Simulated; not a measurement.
Reactions of AlH$_{9}$Si$_{3}$, SMILES `[AlH2][SiH2][SiH2][SiH3]`.

Calculated with an electronic-structure code (gas phase, PBE0-D4/def2-TZVP geometries, no zero-point term in ΔE). CCSD(T)/CBS is the MP2 limit (def2-TZVPP, def2-QZVPP) plus CCSD(T) − MP2 in def2-TZVPP, frozen cores. This one scheme is used for every species. Double bonds are as drawn, so ΔE can hold a change between cis and trans. For Ge outer-core shells are correlated without core-valence functions, which leaves a few kJ/mol of doubt a bond. Scalar relativity is left out up to krypton. Each species was taken in one conformer, which may not be the lowest. Close contacts that the SMILES don't draw, and that count in the energies: H···Al 2.01 Å in `[AlH2][SiH2][SiH2][SiH3]`; Al···F 2.01 Å in `FC[SiH2][NH][AlH2]`.

```tsv
reaction	CCSD/CBS(def2) (kJ/mol)
`[AlH2][SiH2][SiH2][SiH3]` + `BC#C` → `B[SiH2][SiH3]` + `C#C[SiH2][AlH2]`	57
`[AlH2][SiH2][SiH2][SiH3]` + `[SiH3][GeH2][SiH3]` → `[SiH3][SiH2][SiH2][SiH2][GeH2][SiH3]` + `[AlH3]`	5
`[AlH2][SiH2][SiH2][SiH3]` + `BN1C[SiH2]1` → `[AlH2][N]1C[SiH2]1` + `B[SiH2][SiH2][SiH3]`	58
`[AlH2][SiH2][SiH2][SiH3]` + `F/C=C\S` → `F/C=C/[S][AlH2]` + `[SiH3][SiH2][SiH3]`	-84
`[AlH2][SiH2][SiH2][SiH3]` + `[OH][GeH2][SiH2][SiH3]` → `[SiH3][SiH2][GeH2][SiH2][SiH3]` + `O[SiH2][AlH2]`	-68
`[AlH2][SiH2][SiH2][SiH3]` + `O=CC1(O)CC1` → `O=C[SiH2][SiH2][AlH2]` + `OC1([SiH3])CC1`	62
`[AlH2][SiH2][SiH2][SiH3]` + `N[SiH2]CF` → `FC[SiH2][NH][AlH2]` + `[SiH3][SiH2][SiH3]`	-114
`[AlH2][SiH2][SiH2][SiH3]` + `[CH3][AlH][OH]` → `[CH3][Al]([OH])[AlH2]` + `[SiH3][SiH2][SiH3]`	20
`[AlH2][SiH2][SiH2][SiH3]` + `[CH2]1[NH][AlH]1` → `[SiH3][SiH2][N]1[CH2][AlH]1` + `[AlH2][SiH3]`	-45
`[AlH2][SiH2][SiH2][SiH3]` + `OCF` → `FCO[SiH3]` + `[AlH2][SiH2][SiH3]`	-69
```

Problem. Give the CCSD(T)/CBS values in the same order. (An estimate is asked.)

Solution. The program gave: 62, 6, 62, -83, -63, 67, -111, 25, -39, -62 kJ/mol.

Largest T1 diagnostic: 0.016, for `O=C[SiH2][SiH2][AlH2]`.

Wall-clock times of runs on species here (4 to 20 atoms): PBE0-D4/def2-TZVPP single point (29 runs), 0.35 to 6.5 s each on 2 to 4 threads, plus one NVIDIA H100 GPU for 2 of the runs; PBE0-D4/def2-TZVP vibrational analysis (20 runs), 6 s to 4.1 min each on 2 to 4 threads. They ran on various AMD EPYC, Arm Neoverse and Intel Xeon processors (where recorded). Some hosts and some GPUs were shared with other jobs. The program was a development build.
